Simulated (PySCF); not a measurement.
This PySCF input asks for the NMR shieldings of SMILES [CH3][AlH2-][S@+](C)CC#N, C₄H₁₀AlNS; the geometry comes from GFN2-xTB.

```python
import basis_set_exchange as bse
import numpy as np
from pyscf import gto, dft
from pyscf.prop import nmr

atoms = """
C     2.639082   -0.820093    0.116961
Al    0.855505   -0.780051    0.999223
S    -0.516090   -0.044997   -0.963715
C    -0.012599    1.694845   -0.886093
C    -2.002184    0.020888    0.110276
C    -2.892735   -1.048946   -0.240549
N    -3.606887   -1.892504   -0.528453
H     2.974510    0.133617   -0.311908
H     2.701379   -1.556036   -0.696282
H     3.418517   -1.107651    0.833927
H    -0.067848   -2.017021    1.242429
H     0.394665    0.459353    1.867015
H    -0.828208    2.321542   -1.234806
H     0.280905    1.953759    0.130059
H     0.836223    1.796414   -1.554824
H    -2.495321    0.980884   -0.051088
H    -1.685913   -0.081973    1.157916
"""
names = dict.fromkeys(["C", "Al", "S", "N", "H"], "pcSseg-1")
basis = {el: gto.basis.parse(bse.get_basis(n, elements=[el], fmt="nwchem")) for el, n in names.items()}
mol = gto.M(atom=atoms, basis=basis, charge=0, verbose=0)
mf = dft.RKS(mol, xc="PBE0")
mf.grids.level = 2
mf.grids.alignment = dft.numint.BLKSIZE   # the property module wants whole blocks of grid points
mf.conv_tol = 1e-9
mf.kernel()

calc = nmr.RKS(mf)   # GIAO
C = mf.mo_coeff
Co = C[:, mf.mo_occ > 0]
resp = mf.gen_response(singlet=True, hermi=2)
def vind(x):   # induced exchange potential for any number of trial vectors
    d = np.einsum("pi,xij,qj->xpq", C, 2 * x.reshape(-1, C.shape[1], Co.shape[1]), Co, optimize=True)
    return np.einsum("xpq,pi,qj->xij", resp(d - d.transpose(0, 2, 1)), C, Co, optimize=True).ravel()
mo1, _ = nmr.rhf.solve_mo1(calc, with_cphf=vind)
sigma = calc.kernel(mo1)
for i, s in enumerate(sigma):   # ppm
    print("%2d %-2s %9.2f" % (i, mol.atom_pure_symbol(i), np.trace(s) / 3))
```

**Question.** What does it print?

**Answer.** 
```
 0 C     197.65
 1 Al    375.55
 2 S     564.82
 3 C     157.03
 4 C     157.32
 5 C      68.64
 6 N     -45.80
 7 H      31.96
 8 H      31.80
 9 H      32.02
10 H      27.18
11 H      27.55
12 H      29.44
13 H      28.77
14 H      29.33
15 H      29.05
16 H      27.45
```

These numbers come from an equivalent density-fitted implementation of the same equations, which agrees with the script to about 0.01 ppm for H and up to a few tenths of a ppm for heavy atoms, so last digits may differ.

Size and cost of the density-fitted run: 183 basis functions, 58 s wall time on 1 thread of an Arm Neoverse N1, shared host; peak memory 0.83 GiB.
